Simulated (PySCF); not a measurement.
Compound: Zr(C5H4CN)Cl3, C₆H₄Cl₃NZr (singlet state).
Bonds: Zr1–C2, Zr1–C5, Zr1–C6, Zr1–C7, Zr1–C8, Zr1–Cl13, Zr1–Cl14, Zr1–Cl15, C2–C3, C2–C5, C2–C8, C3–N4, C5–C6, C6–C7, C7–C8. Hydrogens: H9 on C5; H10 on C6; H11 on C7; H12 on C8.

Computed, not measured: PySCF 2.14.0, PBE0-D3(BJ)/def2-SVP geometry optimisation, gas phase, def2 core potentials past Kr.

(1) How far are the bound atoms from Zr1?

(2) List the angles at Zr1, the widest 15.

(3) Describe the arrangement about Zr1 in numbers.

(4) What are the other bond lengths?

(5) Give some angles away from the centre.

(6) What are the rotational constants (commonest isotopes, rigid rotor)?

## Answers

(1) 8 atoms: Cl15 2.343 Å, Cl14 2.343 Å, Cl13 2.344 Å, C6 2.508 Å, C2 2.509 Å, C7 2.511 Å, C5 2.517 Å, C8 2.520 Å. The nearest atom not counted as bound is H10, at 3.16 Å (others tie with it).

(2) 
```csv
angle,degrees,distance of the outer atoms (Å)
C2–Zr1–Cl14,140.4,4.57
C6–Zr1–Cl13,138.7,4.54
C7–Zr1–Cl15,137.6,4.53
C8–Zr1–Cl15,131.2,4.43
C5–Zr1–Cl13,129.4,4.40
C5–Zr1–Cl14,118.1,4.17
C8–Zr1–Cl14,116.8,4.14
C7–Zr1–Cl13,107.8,3.92
Cl13–Zr1–Cl15,106.7,3.76
Cl13–Zr1–Cl14,106.4,3.75
C6–Zr1–Cl15,106.0,3.88
Cl14–Zr1–Cl15,105.2,3.72
C2–Zr1–Cl15,98.2,3.67
C2–Zr1–Cl13,96.6,3.62
C6–Zr1–Cl14,88.5,3.39
```

(3) Angles from 32.5° to 140.4°. Some of the bound atoms are bonded to each other.

(4) C2–C3 1.424 Å; C2–C5, C2–C8 1.426 Å; C3–N4 1.159 Å; C5–C6, C7–C8 1.408 Å; C6–C7 1.421 Å. (A selection.)

(5) Zr1–C2–C3 118.7°, Zr1–C2–C5 73.8°, C3–C2–C5 125.9°, C5–C2–C8 108.2°, C2–C3–N4 179.5°, Zr1–C5–C2 73.2°, Zr1–C5–C6 73.4°, C2–C5–C6 107.5°, Zr1–C6–C5 74.1°, Zr1–C6–C7 73.6°.

(6) A = 754.3, B = 515.5, C = 485.3 MHz: an asymmetric top.

Point group: near Cs, missed by 0.12 Å at most; the miss may be what the optimiser left on a soft mode. Charge 0, singlet. Not checked by PBE0-D3(BJ)/def2-SVP frequencies.

Time: 5.3 min wall; peak memory 1.2 GiB. Hardware: one thread, Intel Xeon Platinum 8375C at 2.90 GHz (x86_64), no GPU (shared host). This is the geometry optimisation.
